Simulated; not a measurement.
Species: C6H8BeN4 with the pieces (SMILES) [c-]1[nH]cc[nH+]1 (charge 0, multiplicity 1), formula C6H8BeN4.

Task: How many basis functions does frozen-core CCSD(T)/def2-SVP // B3LYP-D3(BJ)/def2-SVP use, how many core orbitals are frozen, and how many electrons are correlated?

Result: 189 basis functions and 10 frozen orbitals, which leaves 56 correlated electrons. Core time is of the order of minutes.
